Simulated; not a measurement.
Values are calculated unless marked as measured or tabulated.
Q: Numerical settings for the rutherfordium ion Rf2+, [Rn] 5f14 7s2. Code: a radial shooting solver on a logarithmic mesh with Libxc functionals. Model: Dirac Kohn-Sham, LDA (Slater exchange, Perdew-Wang correlation), spin-unpolarised, spherical densities, point nucleus. The defaults (mesh step 0.008 in ln r, mesh end at 40 bohr or more with all orbitals vanishing there, Anderson mixing 0.5 over 9 steps, residual threshold near 1e-9 with the energy settled to 1e-9 hartree or 1e-11 of itself, here a cap of 91 iterations) give E = -38759.339 hartree and 7s1/2 at -20.678 eV in 15 iterations. Run on one thread of a shared host, so times are rough (Intel(R) Xeon(R) 6975P-C): 0.18 s of CPU time, 0.18 s wall, 15 iterations on 2626 mesh points. One setting is changed at a time: mesh step in ln r 0.03; mesh step in ln r 0.08; mesh step in ln r 0.05; mesh end (bohr) 2; mesh end (bohr) 3; residual threshold 1e-13; residual threshold 0.1; mixing 1.5; linear mixing, mixing 0.05; linear mixing, mixing 0.8; mixing history 20; iteration cap 5. Which runs fail to converge, and which converge to a wrong energy?

A: Not converged within the cap: mesh step in ln r 0.08; linear mixing, mixing 0.05; linear mixing, mixing 0.8; iteration cap 5. Settled on a wrong energy, with an occupied level pushed above zero by the early mesh end: mesh end (bohr) 2 (+16.5 hartree); mesh end (bohr) 3 (+1.81 hartree). Apart from these: no run marked as converged misses the energy by more than 1 mhartree.
